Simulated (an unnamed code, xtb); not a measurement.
Two isomers of C6H4ClNS

Structure X is `Clc1cc2[nH]ccc2s1`, a singlet and structure Y is `Clc1cc2sccc2[nH]1`, a singlet. Both are isolated molecules in the gas phase, relaxed with PBE-D3(BJ)/def2-SVP.

Quicker runs give these differences E(Y) − E(X): GFN2-xTB −8.14 kJ/mol; HF/STO-3G −0.16 kJ/mol (at GFN2-xTB geometries); r2SCAN-D4/def2-SVP −6.01 kJ/mol (at GFN2-xTB geometries).

Question: Estimate E(Y) − E(X) at the level CCSD(T)/def2-SVP + ΔMP2/def2-TZVPP.

Answer: Calculated at CCSD(T)/def2-SVP + ΔMP2/def2-TZVPP: E(Y) − E(X) = −4.96 kJ/mol, so structure Y lies lower.

Level by level:

```
                             level             geometry  E(Y) − E(X) (kJ/mol)  departure from the last row (kJ/mol)  job, with rough time for the two
                          GFN2-xTB             GFN2-xTB                   −8.14                                 −3.18                      optimisation
                         HF/STO-3G             GFN2-xTB                   −0.16                                 +4.80              single point, 0.56 s
                r2SCAN-D4/def2-SVP             GFN2-xTB                   −6.01                                 −1.05               single point, 5.1 s
               PBE-D3(BJ)/def2-SVP  PBE-D3(BJ)/def2-SVP                   −5.09                                 −0.13                optimisation, 17 s
                       HF/def2-SVP  PBE-D3(BJ)/def2-SVP                   −7.79                                 −2.83           part of the CCSD(T) run
                      MP2/def2-SVP  PBE-D3(BJ)/def2-SVP                   −5.47                                 −0.52           part of the CCSD(T) run
                  CCSD(T)/def2-SVP  PBE-D3(BJ)/def2-SVP                   −5.34                                 −0.38                      single point
CCSD(T)/def2-SVP + ΔMP2/def2-TZVPP  PBE-D3(BJ)/def2-SVP                   −4.96                                                   single point, 2.1 min
```

As drawn, both hold the same kinds of bond in the same numbers.

HF/STO-3G finds them nearly level. The largest departure from CCSD(T)/def2-SVP + ΔMP2/def2-TZVPP is that of HF/STO-3G, 4.80 kJ/mol. The last row adds to CCSD(T) the change of the MP2 difference between the two basis sets, here +0.38 kJ/mol.

With thermal terms from frequencies at re-optimised GFN2-xTB minima (ideal gas, soft modes damped towards free rotors, one conformer each, 298.15 K, 1 atm): on the last row, ΔE + ΔZPE = −5.35, ΔH = −5.41, ΔG = −5.33 kJ/mol.

The correlated steps freeze 17 core orbitals. Codes used: unnamed code, xtb 6.7.1; the last row on 4 threads of Arm Neoverse V1 on a shared host.

Wall-clock times with 13 atoms in the input: unnamed code (10 runs), 0.28 to 48 s each. They ran on 4 threads of Arm Neoverse V1. The times give a sense of scale. The machines were shared, and the unnamed code was a development build.
